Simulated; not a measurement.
PBE against PBE0 for SbF5. Each level is taken at its own relaxed geometries (where no basis is named, def2-TZVP with def2 ECPs; DFT functionals carry a dispersion term only where D3 is named).

The structure compared is the lowest at PBE0 among those that both levels reach and that pass the checks made (modes over 15 cm⁻¹, clear bonding, no singlet with degenerate open orbitals and, where defined, T1 under 0.022 for singlets or 0.03 for open shells and <S²> within 0.1 of the pure value). Its geometry at PBE0:

```xyz
6

Sb     0.0000     0.0001     0.0001
F      1.2486    -0.7598     1.1479
F     -1.2482     0.7616    -1.1472
F      0.2109     1.6286     0.8499
F      1.0658    -0.4339    -1.4471
F     -1.2771    -1.1964     0.5963
```
Charge 0, spin multiplicity 1.

```
quantity                                              PBE  r2SCAN  B3LYP (VWN5)   PBE0
----------------------------------------------------  ---  ------  ------------  -----
mean F–Sb bond of the singlet (Å)                       …   1.860         1.868  1.853
highest mode of the singlet (cm⁻¹)                      …     712           701    725
harmonic zero-point energy of the singlet (kcal/mol)    …    7.04          6.97   7.18
```

Task: Estimate the withheld PBE values from the levels shown.

Result: 
- mean F–Sb bond of the singlet (Å), PBE: 1.885
- highest mode of the singlet (cm⁻¹), PBE: 668
- harmonic zero-point energy of the singlet (kcal/mol), PBE: 6.64

PBE − PBE0: mean F–Sb bond of the singlet (Å) +0.033; highest mode of the singlet (cm⁻¹) -57; harmonic zero-point energy of the singlet (kcal/mol) -0.54.

Singlets are unrestricted at PBE, r2SCAN, B3LYP (VWN5), PBE0. Only some starts were tried; other isomers or loose complexes may lie lower. Multiplicity 3 is left out (unconverged or unlike at the two levels, or too high above the lowest end found). Multiplicity 5 is left out (unconverged or unlike at the two levels, or too high above the lowest end found). Modes are matched by rank, not by symmetry. 

PBE0 is itself an approximate functional, so these are differences between two approximations. Differences are taken before rounding.
Spin–orbit coupling is left out, which matters for heavy atoms.
Bonds are judged by distance (1.2 times the sum of covalent radii, 1.32 for bridging hydrogen, 1.5 where pieces are held stiffly; atoms across a flat four-ring of two O, N, S or halogen bridges, and doubly bridged s-block atoms, are not joined).
